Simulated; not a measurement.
Reactions of C2H5AlO2, SMILES `C=C[O][AlH][OH]`.

Calculated with an electronic-structure code (gas phase, PBE0-D4/def2-TZVP geometries, no zero-point term in ΔE). CCSD(T)/CBS adds triple-zeta CCSD(T) − MP2 to the extrapolated MP2 energy (def2 sets, frozen cores). This one scheme is used for every species, atoms too. DFT in def2-TZVPP. Open shells (•) are unrestricted, without spin–orbit coupling. Spin–orbit coupling would lower the free atoms: a little for Al, C, O. def2 core potentials past Kr. For Sn outer-core shells are correlated without core-valence functions, so the limit isn't a true one: a few kJ/mol of doubt a bond, and 10 to 20 or more in all where bonds break to atoms. Each species was taken in one conformer, which may not be the lowest.

| reaction | CCSD/CBS(def2) (kJ/mol) | ωB97M-V (kJ/mol) | r2SCAN-D4 (kJ/mol) | CCSD(T)/CBS(def2) (kJ/mol) |
| --- | --- | --- | --- | --- |
| `C=C[O][AlH][OH]` + CH₃SH → `C=CSC` + `[OH][AlH][OH]` | -31 | -27 | -31 | -34 |
| `C=C[O][AlH][OH]` + `[SH][AlH][SH]` → `C=C[O][AlH2]` + `[OH][Al]([SH])[SH]` | 11 | 11 | 11 | 11 |
| `C=C[O][AlH][OH]` + H₂ → `C=C[O][AlH2]` + H₂O | 119 | 122 | 129 | 122 |
| `C=C[O][AlH][OH]` + H–F → `C=C[O][AlH][F]` + H₂O | -46 | -44 | -45 | -45 |
| `C=C[O][AlH][OH]` + `[SnH4]` → `C=C[O][AlH][SnH3]` + H₂O | 92 | 102 | 100 | 90 |
| `C=C[O][AlH][OH]` → Al• + 2 C• + 5 H• + 2 O• | 3929 | 3992 | 3998 | 3993 |
| `C=C[O][AlH][OH]` + `CBO` → `C=COBC` + `[OH][AlH][OH]` | 13 | 14 | 15 | 11 |
| `C=C[O][AlH][OH]` → `C=[CH][Al]([OH])[OH]` | -72 | -64 | -62 | -72 |

Largest T1 diagnostic: 0.018, for Al•.

Wall-clock times of runs on species here (2 to 12 atoms): PBE0-D4/def2-TZVPP single point (16 runs), 0.05 to 3.7 s each on 2 to 4 threads, plus one NVIDIA H100 GPU for one of the runs; PBE0-D4/def2-TZVP vibrational analysis (12 runs), 0.15 s to 3 min each on 2 to 4 threads. They ran on various AMD EPYC, Arm Neoverse and Intel Xeon processors (where recorded). Some hosts and some GPUs were shared, and the program was a development build.
